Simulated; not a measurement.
Results of a calculation; reference values are marked as such.
All-electron atom: the neptunium ion Np28+ in [Kr] 4d10 4f14 5s2 5p3. Code: a radial shooting solver on a logarithmic mesh with Libxc functionals. Model: non-relativistic Kohn-Sham, TPSS, spin-polarised, spherical densities, point nucleus; open shells are filled with parallel spins first (spin-orbit coupling, left out, can overturn this in heavy ions); meta-GGA in the generalised Kohn-Sham scheme; relativity is left out, which matters for an element this heavy.

Unscreened Slater integrals over Kohn-Sham orbitals (eV). They are taken over the spin-up orbitals.

F0(5p,5p): 35.275
F2(5p,5p): 19.090
F0(5p,5s): 35.629
G1(5p,5s): 24.744
F0(5p,4f): 43.383
F2(5p,4f): 13.757
G2(5p,4f): 3.9470
G4(5p,4f): 3.7765
F0(5p,4d): 43.025
F2(5p,4d): 14.316
G1(5p,4d): 3.9909
G3(5p,4d): 4.0667
F0(5s,5s): 36.001
F0(5s,4f): 44.037
G3(5s,4f): 4.0068
F0(5s,4d): 43.667
G2(5s,4d): 4.2450
F0(4f,4f): 74.099
F2(4f,4f): 38.730
F4(4f,4f): 25.136
F6(4f,4f): 18.345
F0(4f,4d): 71.249
F2(4f,4d): 35.502
F4(4f,4d): 23.005
G1(4f,4d): 37.754
G3(4f,4d): 25.498
G5(4f,4d): 18.566
F0(4d,4d): 69.722
F2(4d,4d): 35.751
F4(4d,4d): 24.212

Derived for the open shells (J is the average intra-shell exchange parameter used in DFT+U). 5p: J = F2/5 = 3.818 eV.

The run behind this took 0.22 s of wall time on one thread (processor not recorded).
